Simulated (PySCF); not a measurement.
C4H9FOSi.
SMILES with atom numbers: `[F:1][CH2:2][C@H:3]1[CH2:4][CH2:5][SiH2:6][O:7]1` (hydrogens: H8, H9 on C2; H10 on C3; H11, H12 on C4; H13, H14 on C5; H15, H16 on Si6)

Level: PBE0/pcSseg-1 and wB97X-D/def2-SVPD in PySCF, non-relativistic, on one gas-phase PBE0-D3(BJ)/def2-SVP geometry that isn't relaxed in the solvent. The solvent is an IEF-PCM continuum (cavity from Bondi-type radii × 1.2). Only the electrostatic response of the medium enters.

Gas phase at PBE0/pcSseg-1: HOMO -8.02 eV, LUMO 0.48 eV, dipole 1.64 D.

Task: What does the continuum do to the energy, the frontier levels and the dipole at PBE0/pcSseg-1 in cyclohexane?

Result: 
| solvent | ε | E(solvent) − E(gas) (kcal/mol) | polarisation term (kcal/mol) | distortion of the solute (kcal/mol) | HOMO (eV) | LUMO (eV) | dipole (D) |
| --- | --- | --- | --- | --- | --- | --- | --- |
| cyclohexane | 2.017 | -1.51 | -1.57 | 0.06 | -7.97 | 0.56 | 1.77 |

Polarisation term: ½ Σ q·V over the induced surface charges. Distortion: the rise of the solute's own energy as its density leaves the gas-phase optimum.

Task: Which radius a makes the point-dipole formula ΔE = −[(ε − 1)/(2ε + 1)]·μ²/a³ give the value in cyclohexane, with the gas-phase dipole?

Result: μ = 0.644 au and |ΔE| = 0.00241 Eh give a = 1.73 Å; the farthest nucleus lies 3.17 Å from the centroid of the nuclei, so such a sphere wouldn't even hold the nuclei. The formula assumes a rigid point dipole at the centre of a sphere.

Task: Which Hirshfeld charges (PBE0/pcSseg-1) respond most in cyclohexane (means over atoms taken as equivalent)?

Result: 
```csv
atoms,environment,gas (e),solvent (e),change
F1,alkyl fluorine,-0.116,-0.121,-0.005
O7,silyl ether oxygen,-0.235,-0.240,-0.005
H9,methylene hydrogen,+0.041,+0.043,+0.002
H14,methylene hydrogen,+0.044,+0.046,+0.002
H13,methylene hydrogen,+0.041,+0.043,+0.002
H8,methylene hydrogen,+0.047,+0.048,+0.001
```

Gas phase at wB97X-D/def2-SVPD: HOMO -9.97 eV, LUMO 1.97 eV, dipole 1.65 D.

Task: What does the continuum do to the energy, the frontier levels and the dipole at wB97X-D/def2-SVPD in cyclohexane?

Result: 
```tsv
solvent	ε	E(solvent) − E(gas) (kcal/mol)	polarisation term (kcal/mol)	distortion of the solute (kcal/mol)	HOMO (eV)	LUMO (eV)	dipole (D)
cyclohexane	2.017	-1.54	-1.62	0.08	-9.91	2.05	1.81
```

Task: How does the static polarisability (wB97X-D/def2-SVPD, frozen core, with the continuum's full static response) change?

Result: 
```tsv
medium	isotropic (au)	principal values (au)	⟨r²⟩ of the electrons (bohr²)
gas	75.0	67.0, 73.0, 84.8	1035.3
cyclohexane	83.5	75.4, 81.5, 93.6	1035.3
```

The isotropic value in cyclohexane is 1.11 times the gas-phase one; no cavity-field correction is applied. ⟨r²⟩ is taken about the centre of nuclear charge.

Note: wB97X-D ran without an empirical dispersion term, which enters the total energy and its gradient alone.

Wall times with 16 atoms in the input: PBE0/pcSseg-1 NMR shielding (2 runs), 71 to 73 s each; TDDFT wB97X-D/def2-SVPD (2 runs), 1.8 to 12 min each. They ran on one thread of Intel Xeon at 2.5 GHz. The times give a sense of scale, and aren't a controlled comparison. The hosts were shared with other jobs.
